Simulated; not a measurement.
`F/C=C/[S][AlH2]` + HBr → `F/C=C/Br` + `[AlH2][SH]`  (substitution at a C–S bond)

Isolated molecules relaxed with PBE0-D4/def2-TZVP; ΔE leaves out vibrations. CCSD(T)/CBS is the MP2 limit (def2-TZVPP, def2-QZVPP) plus CCSD(T) − MP2 in def2-TZVPP, frozen cores. This one scheme is used for every species. Double bonds are as drawn, so ΔE can hold a change between cis and trans. Functionals use def2-TZVPP. For Br outer-core shells are correlated without core-valence functions, which leaves a few kJ/mol of doubt a bond. Scalar relativity is left out up to krypton. One conformer a species, not always the lowest.

`F/C=C/[S][AlH2]`:

Cartesian coordinates in Å:
```
F 1.154 -1.903 0.591
C 0.657 -0.687 0.784
C 0.988 0.336 -0.021
S 0.295 1.953 0.171
Al -1.234 0.539 -0.608
H 0.028 -0.610 1.665
H 1.675 0.144 -0.841
H -1.220 0.186 -2.147
H -2.341 0.043 0.406
```

HBr:

```xyz
2

Br    0.220   -0.566   -0.368
H    -0.220    0.566    0.368
```

`F/C=C/Br`:

Cartesian coordinates in Å:
```
F -1.810 -0.289 -0.174
C -0.490 -0.369 -0.344
C 0.329 0.381 0.367
Br 2.182 0.278 0.139
H -0.195 -1.089 -1.098
H -0.015 1.087 1.110
```

`[AlH2][SH]`:

```xyz
5

Al   -0.631   -0.090   -0.134
S     1.518   -0.386   -0.357
H    -1.561   -0.913   -1.109
H    -1.153    0.914    0.970
H     1.827    0.475    0.629
```

```csv
species,ωB97X-V energy (Eh)
`F/C=C/[S][AlH2]`,-819.00795
HBr,-2574.52140
`F/C=C/Br`,-2751.15702
`[AlH2][SH]`,-642.36972
```

(1) Work out ΔE.

Largest T1 diagnostic among the species: 0.013.

## Answers

(1) ΔE = (-2751.15702) + (-642.36972) − (-819.00795) − (-2574.52140) = 0.00261 Eh = +1.6 kcal/mol. CCSD(T)/CBS gives +1.7 kcal/mol.

In def2-TZVPP, CCSD(T) changes the Hartree–Fock value by +4.5 kcal/mol (the triples alone add +1.1 kcal/mol) and MP2 changes it by +5.9 kcal/mol. The D4 term adds +1.7 kcal/mol with B3LYP and +0.9 kcal/mol with PBE0; it sums over pairs of atoms, weighted by their polarisabilities, and B3LYP, whose exchange is more repulsive, gets the larger term.

B3LYP here is the variant with VWN-RPA as its local correlation; programs differ in this.

Wall times of runs on species here (2 to 9 atoms): PBE0-D4/def2-TZVPP single point (4 runs), 0.5 to 3.6 s each on 2 to 4 threads; wB97X-V/def2-TZVPP single point (4 runs), 1.1 to 7.5 s each on 2 to 4 threads; PBE0-D4/def2-TZVP relaxation (4 runs), 2.5 to 31 s each on 2 to 4 threads; PBE0-D4/def2-TZVP vibrational analysis (3 runs), 3.5 to 92 s each on 2 threads; CCSD(T)/def2-QZVPP single point (2 runs), 6.5 to 59 s each on 2 threads; CCSD(T)/def2-TZVPP single point (4 runs), 0.89 to 82 s each on 2 to 4 threads. They ran on AMD EPYC 7R13 or Arm Neoverse V1 (where recorded). Some hosts were shared, and the program was a development build.
